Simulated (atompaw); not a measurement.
**Ranking PAW (atompaw) potentials for At (Z = 85)**

All share these settings but for the change named:

atompaw 4.2.0.5 input, output lines left out:

```
At 85
LDA-PW scalarrelativistic loggrid 2001 logderivrange -5 5 251
6 6 5 4 0 0
6 1 5
0 0 0
c
c
c
c
c
v
c
c
c
c
v
c
c
v
c
2
2.30 1.90 1.65 1.85
y
2.65
n
y
0.45
n
y
2.25
n
custom polynom vanderbiltortho sinc
bessel
2.30
2.30
2.30
2.30
2.30
2.30
```

Cutoff: the first of the cutoffs (Ry, on a coarse ladder) from which the occupation-weighted sum of valence levels, in a spherical-Bessel basis at the reference potential, stays within 10 and 1 mRy of its value at 400 Ry; the density cutoff is not measured.

The base gives 30 Ry.

Of 7 variants that were run, those that failed, showed a ghost or another fault, or gave nearly equal values are left out.

**Question.** Rank these variants from softest to hardest (loose cutoff).
A. wave 5d (bound): rc 2.30 bohr becomes 5d (bound): rc 2.24 bohr
B. wave 5d (bound): rc 2.30 bohr becomes 5d (bound): rc 1.58 bohr
C. wave 5d (bound): rc 2.30 bohr becomes 5d (bound): rc 1.20 bohr
D. wave 5d (bound): rc 2.30 bohr becomes 5d (bound): rc 2.02 bohr
E. wave 5d (bound): rc 2.30 bohr becomes 5d (bound): rc 1.84 bohr

**Answer.** A (35 Ry), D (40 Ry), E (50 Ry), B (70 Ry), C (90 Ry).

Run times: 6 timed runs behind this took 6 to 6.6 s of wall time each (median 6.4 s), on one thread (processor not recorded).
